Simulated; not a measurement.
The numbers below are computed, except where a source is named.
The chromium ion Cr3+, 21 electrons, occupied as [Ne] 3s1 3p6 3d3 4s1 (not the ground configuration). Code: a radial shooting solver on a logarithmic mesh with Libxc functionals. Model: non-relativistic Kohn-Sham, LDA (Slater exchange, Perdew-Wang correlation), spin-unpolarised, spherical densities, point nucleus.

Unscreened Slater integrals over Kohn-Sham orbitals (hartree). Empty in this configuration: 4p.

\begin{tabular}{lr}
integral & value \\ \hline
F0(4s,4s) & 0.38550 \\
F0(4s,3d) & 0.47959 \\
G2(4s,3d) & 0.056548 \\
F0(4s,3p) & 0.48672 \\
G1(4s,3p) & 0.039372 \\
F0(4s,3s) & 0.48901 \\
G0(4s,3s) & 0.028678 \\
F0(4s,4p) & 0.36288 \\
G1(4s,4p) & 0.24506 \\
F0(3d,3d) & 0.88997 \\
F2(3d,3d) & 0.42394 \\
F4(3d,3d) & 0.26625 \\
F0(3d,3p) & 0.92941 \\
F2(3d,3p) & 0.44823 \\
G1(3d,3p) & 0.55272 \\
G3(3d,3p) & 0.33894 \\
F0(3d,3s) & 0.94656 \\
G2(3d,3s) & 0.42327 \\
F0(3d,4p) & 0.43653 \\
F2(3d,4p) & 0.11425 \\
G1(3d,4p) & 0.043785 \\
G3(3d,4p) & 0.040156 \\
F0(3p,3p) & 0.97956 \\
F2(3p,3p) & 0.49269 \\
F0(3p,3s) & 0.99779 \\
G1(3p,3s) & 0.66293 \\
F0(3p,4p) & 0.44236 \\
F2(3p,4p) & 0.10371 \\
G0(3p,4p) & 0.027790 \\
G2(3p,4p) & 0.032858 \\
F0(3s,3s) & 1.0177 \\
F0(3s,4p) & 0.44417 \\
G1(3s,4p) & 0.032170 \\
F0(4p,4p) & 0.34457 \\
F2(4p,4p) & 0.18409 \\
\end{tabular}

Derived for the open shells (J is the average intra-shell exchange parameter used in DFT+U). 3d: Racah B = F2/49 - 5 F4/441 = 0.005633 hartree, C = 35 F4/441 = 0.02113 hartree, C/B = 3.75, F4/F2 = 0.628, J = (F2 + F4)/14 = 0.04930 hartree.

Cost: the run behind this needed 0.1 s of wall time on one thread (processor not recorded).
